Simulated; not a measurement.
Basis-set extrapolation for C2H5BSi, SMILES `B1C=C[SiH2]1` (PBE0-D4/def2-TZVP geometry, frozen core). Multiplicity 1, RHF reference.

|  | def2-TZVPP | def2-QZVPP |
| --- | --- | --- |
| HF | -392.241282 | -392.254542 |
| MP2 correlation | -0.530673 | -0.565402 |
| CCSD(T) correlation | -0.598559 | not run |

Energies in hartree. Use E(X) = E(∞) + A·exp(−7.88·√X) for Hartree–Fock and E(X) = E(∞) + B·X^(−2.97) for correlation, with X = 3 and 4, and add CCSD(T) minus MP2 of the smaller set to the MP2 limit.

Q: What is the CCSD(T) energy at the basis-set limit?

A: HF limit: -392.254542 + (-0.013260) × 0.13774 = -392.25637. MP2 limit: -0.565402 + (-0.034729) × 0.74074 = -0.59113. Higher-order term: -0.598559 − (-0.530673) = -0.06789. Total: -392.91539 hartree, 198.4 kJ/mol below CCSD(T)/def2-TZVPP.

Wall times of runs on this molecule (9 atoms): PBE0-D4/def2-TZVPP single point, 2.2 s; PBE0-D4/def2-TZVP vibrational analysis, 98 s. They ran on 2 threads of Arm Neoverse V2. The hosts were shared, and the program was a development build.
